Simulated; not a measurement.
Values are calculated unless marked as measured or tabulated.
Po4+, configuration [Hg]. Code: a radial shooting solver on a logarithmic mesh with Libxc functionals. Model: Dirac Kohn-Sham, PBE, spin-unpolarised, spherical densities, point nucleus.

Radial electron density D(r) = 4 pi r^2 rho(r):

| r (bohr) | D(r) (e/bohr) |
|---|---|
| 0.0006945 | 8.570 |
| 0.0008021 | 10.56 |
| 0.0009337 | 13.13 |
| 0.001087 | 16.27 |
| 0.001255 | 19.85 |
| 0.001461 | 24.37 |
| 0.001701 | 29.75 |
| 0.001965 | 35.71 |
| 0.002287 | 42.99 |
| 0.002663 | 51.30 |
| 0.0031 | 60.57 |
| 0.00358 | 70.13 |
| 0.004168 | 80.77 |
| 0.004852 | 91.57 |
| 0.005604 | 101.4 |
| 0.006524 | 110.8 |
| 0.007595 | 118.2 |
| 0.008771 | 122.9 |
| 0.01021 | 124.7 |
| 0.01189 | 123.5 |
| 0.01373 | 119.9 |
| 0.01598 | 114.9 |
| 0.01861 | 110.9 |
| 0.02149 | 110.2 |
| 0.02501 | 114.5 |
| 0.02912 | 124.5 |
| 0.03363 | 137.4 |
| 0.03915 | 150.7 |
| 0.04558 | 158.3 |
| 0.05264 | 156.9 |
| 0.06128 | 146.7 |
| 0.07134 | 133.6 |
| 0.08305 | 126.3 |
| 0.09591 | 129.9 |
| 0.1117 | 141.8 |
| 0.13 | 150.5 |
| 0.1501 | 144.7 |
| 0.1748 | 123.1 |
| 0.2035 | 98.37 |
| 0.235 | 87.02 |
| 0.2735 | 91.78 |
| 0.3184 | 101.5 |
| 0.3678 | 100.2 |
| 0.4281 | 83.31 |
| 0.4984 | 59.51 |
| 0.5756 | 41.67 |
| 0.6701 | 32.10 |
| 0.7801 | 28.42 |
| 0.9009 | 25.40 |
| 1.049 | 20.51 |
| 1.221 | 14.72 |
| 1.41 | 9.827 |
| 1.642 | 5.967 |
| 1.911 | 3.366 |
| 2.225 | 1.711 |
| 2.569 | 0.7851 |
| 2.991 | 0.2834 |
| 3.482 | 0.07883 |
| 4.022 | 0.01740 |
| 4.682 | 0.002431 |
| 5.45 | 0.0002182 |

D(r) has 4 maxima, at r = 0.0104, 0.0478, 0.133, 0.339 bohr, and minima at 0.0205, 0.0851, 0.241 bohr, inside which lie 2.03, 11.02, 30.07 electrons.

Run time: the run behind this took 0.21 s on one thread (processor not recorded).
